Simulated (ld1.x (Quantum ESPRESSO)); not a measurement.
**Transferability test, TM potential for mendelevium**

```json
{
 "Element": "mendelevium",
 "Generator": "ld1.x (Quantum ESPRESSO) 7.5",
 "Type": "norm-conserving Troullier–Martins (Kleinman–Bylander form)",
 "Functional": "PBE",
 "Relativity": "scalar-relativistic",
 "Frozen core": "[Xe] 4f14 5d10",
 "Valence charge": "23",
 "Reference configuration": "5f12 6s2 6p6 6d0 7s0 7p0 (charge +3)",
 "Partial waves": "6s (bound): rc 1.45 bohr; 6p (bound): rc 2.10 bohr; 6d (bound, empty): rc 2.00 bohr; 5f (bound): rc 0.95 bohr",
 "Local potential": "all-electron potential smoothed inside 1.45 bohr (lloc = -1)",
 "Core correction": "Bessel-smoothed model core, default radius (core density twice the valence density)"
}
```

Energies are relative to the spin-unpolarised reference configuration 5f12 6s2 6p6 6d0 7s0 7p0; without spin polarisation the order of configurations can differ from experiment. Not all tests gave a result: 4 of 7 tests not solved or not reliable. Left out of the table: 5f13 6s2 6p6 6d0 7s2 7p0 (solver errors, printed error -4813 eV); 5f13 6s2 6p6 6d0 7s1 7p0 (solver errors, printed error -3.1 eV); 5f12 6s2 6p6 6d0 7s2 7p0 (solver errors, printed error -4773 eV); 5f13 6s2 6p6 6d1 7s1 7p0 (solver errors, printed error -4815 eV). The frozen-core shift is the all-electron ΔE with the core orbitals held at their reference shape minus the fully relaxed ΔE.

| valence configuration | charge | ΔE all-electron (eV) | error AE − PS (meV) | frozen-core shift (meV) |
| --- | --- | --- | --- | --- |
| 5f13 6s2 6p6 6d0 7s0 7p0 | +2 | -27.955 | +0.6 | +91 |
| 5f13 6s2 6p6 6d0 7s0 7p2 | 0 | -40.273 | +110 | +81 |
| 5f13 6s2 6p6 6d0 7s0 7p1 | +1 | -36.120 | +90 | +84 |

Levels in the configuration 5f13 6s2 6p6 6d0 7s0 7p2:

| level | all-electron (eV) | pseudo (eV) |
| --- | --- | --- |
| 5f | -9.170 | -9.071 |
| 6s | -65.875 | -65.794 |
| 6p | -29.067 | -28.937 |
| 7p | -2.292 | -2.295 |

Note: ghost state, extra bound levels that the all-electron valence spectrum of the same l lacks: s at -80.1 eV. A true bound ghost makes a file unfit for plane-wave use.

Timing: the run behind this needed 8.4 s of wall time on one thread (processor not recorded).
